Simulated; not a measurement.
CH$_{7}$AlOSSi (`C[S][Al]([OH])[SiH3]`), relaxed with RKS PBE0-D4/def2-TZVP from a PBE-D4/def2-SVP geometry. The force threshold is 0.005 eV/Å; the program also tests the step.

Total charge 0; spin multiplicity 1.

Start:

```xyz
12

C     1.920    0.586   -0.948
S     0.424    1.596   -1.327
Al   -1.114    0.555   -0.147
O    -2.744    1.101   -0.205
Si   -0.621   -1.382    1.264
H     2.727    1.265   -0.612
H     2.247    0.058   -1.865
H     1.737   -0.163   -0.150
H    -3.071    1.842   -0.739
H    -1.807   -1.770    2.108
H     0.538   -1.108    2.193
H    -0.236   -2.579    0.427
```

Question: By how much does the energy fall, and how many steps does the optimiser take? (An estimate is asked.)

Answer: the program gave: 0.05 eV, in 5 steps.

Question: Which bonds change most? (An estimate is asked.)

Answer: The calculation gave: Al3–O4 from 1.720 to 1.694 Å; S2–Al3 from 2.201 to 2.178 Å; C1–S2 from 1.844 to 1.822 Å; Si5–H12 from 1.510 to 1.491 Å.

Question: Give the relaxed structure. (Estimate.)

Answer: The calculation gave: 
```xyz
12

C     1.895    0.582   -0.939
S     0.411    1.565   -1.323
Al   -1.116    0.547   -0.149
O    -2.712    1.109   -0.212
Si   -0.613   -1.385    1.261
H     2.683    1.261   -0.615
H     2.218    0.055   -1.836
H     1.715   -0.145   -0.146
H    -3.009    1.850   -0.738
H    -1.782   -1.779    2.093
H     0.530   -1.101    2.175
H    -0.220   -2.559    0.429
```

Wall-clock time of a run on this molecule (12 atoms): PBE0-D4/def2-TZVP relaxation, 25 s. It ran on 4 threads of Arm Neoverse V2. The host was shared, so the time is rough. The program was a development build.
